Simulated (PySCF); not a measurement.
Someone meant to run HF/def2-SVP run with PySCF on cadmium atom (Cd), singlet (core potentials on Cd).

PySCF was given this input:
```python
from pyscf import gto, scf

mol = gto.M(
    atom='''
Cd    0.00000000    0.00000000    0.00000000
''',
    basis='def2-svp',
    ecp={'Cd': 'def2-svp'},
    verbose=4,
    spin=1,
)

mf = scf.RHF(mol)
mf.kernel()
```

Output, abridged:

```
Traceback (most recent call last):
  File "input.py", line 3, in <module>
  File "site-packages/pyscf/gto/mole.py", line 119, in M
  File "site-packages/pyscf/gto/mole.py", line 2604, in build
  File "site-packages/pyscf/gto/mole.py", line 2392, in nelec
RuntimeError: Electron number 20 and spin 1 are not consistent
Note mol.spin = 2S = Nalpha - Nbeta, not 2S+1
```

### Question
Why isn't this the intended calculation, and what should change?

### Answer
spin was given the multiplicity 2S+1, but PySCF reads 2S. The program stops before any SCF cycle: `RuntimeError: Electron number 20 and spin 1 are not consistent`. Mend: spin=0.
```diff
     ecp={'Cd': 'def2-svp'},
-    spin=1,
 )
```
The mended run converges to -166.84661 Eh.
